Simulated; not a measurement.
Es, configuration [Rn] 5f11 7s2. Method: Dirac Kohn-Sham, LDA (Slater exchange, Perdew-Wang correlation), spin-unpolarised, spherical densities, finite nucleus; open shells fill j = l - 1/2 first; Fermi nuclear charge, rms radius 5.85 fm (estimated from 0.836 A^(1/3) + 0.57 fm); computed with a radial shooting solver on a logarithmic mesh with Libxc functionals.

Radial electron density D(r) = 4 pi r^2 rho(r):

r (bohr)   D(r) (e/bohr)
0.0005084          14.53
0.0005966          17.96
0.0007001          22.09
0.0008216          27.04
0.0009642          32.93
0.001131           39.88
0.001328           47.98
0.001571           57.81
0.001843           68.45
0.002163           80.26
0.002538           93.06
0.002979           106.5
0.003496           120.1
0.004102           133.0
0.004814           144.5
0.005649           153.5
0.00663            159.2
0.00778            160.7
0.00913            158.3
0.0108             152.3
0.01267            145.4
0.01487            140.2
0.01745            140.0
0.02048            146.8
0.02404            160.4
0.02821            177.3
0.0331             190.9
0.03884            194.9
0.04558            186.7
0.05349            171.3
0.06277            159.9
0.07367            162.3
0.08714            178.7
0.1023             192.0
0.12               185.8
0.1408             159.1
0.1653             131.8
0.1939             125.1
0.2276             137.2
0.2671             143.1
0.3134             124.3
0.3678             89.52
0.4316             61.76
0.5065             51.31
0.5944             49.63
0.7031             45.03
0.8251             36.19
0.9683             27.17
1.136              20.26
1.333              14.94
1.565              10.38
1.836              6.558
2.155              3.815
2.529              2.177
2.968              1.331
3.483             0.8931
4.087             0.6069
4.835             0.3667
5.673             0.1921
6.658            0.08165
7.813            0.02721
9.169           0.006884
10.76           0.001281
12.63          0.0001690

D(r) has 4 maxima, at r = 0.00766, 0.0376, 0.106, 0.259 bohr, and minima at 0.0162, 0.0664, 0.186 bohr, inside which lie 2.11, 10.79, 30.26 electrons.

The run behind this took 0.16 s on one thread (processor not recorded).
